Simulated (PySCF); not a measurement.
Geometry:
| atom | x (Å) | y (Å) | z (Å) |
| --- | --- | --- | --- |
| Ru1 | -0.021 | 0.049 | -0.618 |
| C2 | 0.942 | -0.916 | 1.195 |
| C3 | -0.445 | -1.204 | 1.245 |
| C4 | -1.170 | 0.012 | 1.337 |
| C5 | -0.210 | 1.084 | 1.349 |
| C6 | 1.087 | 0.515 | 1.261 |
| H7 | 1.748 | -1.644 | 1.128 |
| H8 | -0.885 | -2.193 | 1.129 |
| H9 | -2.252 | 0.110 | 1.396 |
| H10 | -0.436 | 2.145 | 1.438 |
| H11 | 2.028 | 1.063 | 1.276 |
| C12 | 1.429 | 0.196 | -1.761 |
| O13 | 2.362 | 0.307 | -2.419 |
| C14 | -0.994 | 1.287 | -1.595 |
| O15 | -1.599 | 2.089 | -2.148 |
| O16 | -0.801 | -1.533 | -1.604 |
| H17 | -0.815 | -1.368 | -2.551 |

Geometry: PBE0-D3(BJ)/def2-SVP; GIAO absolute shieldings from PySCF 2.14.0 with density-fitted response routines, gas phase, scalar relativity only through the core potential, averaged over equivalent atoms.

At PBE0/pcSseg-1 (def2-TZVP on Ru) (240 basis functions, 3.7 min wall time on 1 thread of an Intel Xeon, shared host):
```
           atoms  σ (ppm)
         C12/C14    -41.2
  C2/C3/C4/C5/C6     89.6
H7/H8/H9/H10/H11    26.13
             H17    37.10
         O13/O15    -83.1
             O16    564.0
```

Predict the values at B3LYP/pcSseg-1 (def2-TZVP on Ru) on the same geometry.

Results:


```csv
atoms,σ at B3LYP/pcSseg-1 (def2-TZVP on Ru),change
C12/C14,-46.2,-5.0
C2/C3/C4/C5/C6,83.4,-6.2
H7/H8/H9/H10/H11,26.32,+0.19
H17,36.97,-0.13
O13/O15,-84.6,-1.5
O16,550.4,-13.6
```

The largest change is at O16 (oxygen bonded to Ru, H). Cost: 240 basis functions, 2.8 min wall time (2.5 min CPU) on 1 thread of an Intel Xeon, shared host.

Ru is described by an effective core potential, so it has no shielding of its own here; spin–orbit effects on the atoms bonded to it, which can be large, are absent, and the values of these neighbours are rough. The averaged C atoms aren't alike in the static structure (σ from 58 to 98 ppm); the average presumes fast exchange among these sites.
